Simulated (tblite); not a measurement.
Compound: C8H14N2.
Structure used (GFN2-xTB), in Å, numbered top down from 1:
```
atom  x, y, z in Å
C1     3.1791   -1.1753   -0.4151
C2     2.4654   -0.2027    0.1188
C3     1.3668   -0.4131    1.1189
N4     0.0906    0.1079    0.6490
N5    -0.1165    1.3666    1.0415
C6    -0.9390    2.2279    0.6155
C7    -1.9484    2.2200   -0.5000
C8    -0.4218   -0.4968   -0.5438
C9    -0.7521   -1.9614   -0.4943
C10   -1.8520   -0.9520   -0.5699
H11    3.0247   -2.2058   -0.1378
H12    3.9546   -0.9884   -1.1384
H13    2.6245    0.8277   -0.1717
H14    1.2609   -1.4777    1.3413
H15    1.5957    0.1275    2.0405
H16   -0.9164    3.1410    1.2006
H17   -2.8915    1.7939   -0.1545
H18   -1.6111    1.6487   -1.3586
H19   -2.1406    3.2434   -0.8148
H20    0.0121   -0.1300   -1.4748
H21   -0.6173   -2.4839    0.4395
H22   -0.5316   -2.5578   -1.3664
H23   -2.4111   -0.8540   -1.4882
H24   -2.4367   -0.7860    0.3218
```

All values are computed: GFN2-xTB (tblite) harmonic vibrations without scaling, gas phase. Errors from tens to a few hundred cm⁻¹ against measured bands are possible. One conformer, not necessarily the lowest.

Harmonic wavenumbers (cm⁻¹): 31.4, 53.3, 85.9, 104.1, 113.4, 127.4, 186.0, 259.0, 292.9, 318.2, 383.3, 428.3, 448.1, 496.5, 621.9, 714.9, 756.3, 785.0, 807.8, 866.6, 895.0, 904.9, 938.3, 982.0, 994.0, 1000.6, 1007.0, 1026.4, 1045.9, 1073.7, 1083.8, 1084.6, 1104.7, 1107.4, 1157.6, 1165.5, 1196.2, 1250.3, 1262.3, 1281.1, 1307.6, 1351.6, 1359.1, 1398.9, 1413.1, 1428.4, 1435.4, 1476.8, 1483.7, 1489.2, 1714.5, 1734.8, 2932.1, 2960.8, 2972.9, 2982.8, 3015.7, 3032.6, 3061.0, 3067.3, 3086.4, 3091.7, 3095.2, 3099.6, 3115.2, 3122.0.

A = 1855, B = 988.5, C = 740.5 MHz; mass 138.116 u (most abundant isotopes); point group C1, symmetry number 1.

Zero-point energy?

Half the sum of the wavenumbers: 44835 cm⁻¹ = 128.19 kcal/mol.

What is S at 400 K and 1 bar for an ideal gas of classical rigid rotors and harmonic oscillators?

Translation 42.17, rotation 30.73, vibration 49.44: S = 122.3 cal/(mol K).

And Cp and H(400 K) − H(0)?

Cp = 56.94 cal/(mol K), of which vibrations give 49.00 (their classical limit is 66 R = 131.2); H(400 K) − H(0) = 13.04 kcal/mol without the zero-point energy, 9.86 from vibrations.

Blend soft modes into free rotors: weight 1/[1 + (100 cm⁻¹/ν̃)⁴] for the oscillator and the rest for a rotor with moment μB/(μ + B), μ = h/(8π²ν), B = 10⁻⁴⁴ kg m². What vibrational entropy results?

44.51 cal/(mol K) in place of 49.44, which changes −T·S at 400 K by +1.97 kcal/mol.

How do the functions run with temperature in this model?

```tsv
T (K)	S (cal/(mol K))	Cp (cal/(mol K))	H − H(0) (kcal/mol)	G − H(0) (kcal/mol)	ln q(vib)
50	61.6	15.6	0.56	-2.52	0.97
100	74.5	21.8	1.51	-5.94	2.75
298.15	107.6	43.9	7.90	-24.18	9.31
373.15	118.5	53.6	11.55	-32.66	11.65
500	136.3	68.3	19.31	-48.83	15.57
750	168.2	88.9	39.16	-86.99	23.17
1000	195.7	102.3	63.17	-132.56	30.36
```

q(vib) and H(0) count from the zero-point level.

Which modes carry the vibrational entropy at 400 K?

31.4 cm⁻¹: 6.32; 53.3 cm⁻¹: 5.27; 85.9 cm⁻¹: 4.33; 104.1 cm⁻¹: 3.95; 113.4 cm⁻¹: 3.78; 127.4 cm⁻¹: 3.56 cal/(mol K); the other 60 give 22.23 together.

Hindered rotation and anharmonicity are outside this model. Other conformers, if any are populated, would add a mixing term that is left out. The structure is chiral; the term R ln 2 for an equal mix with its mirror image is left out.
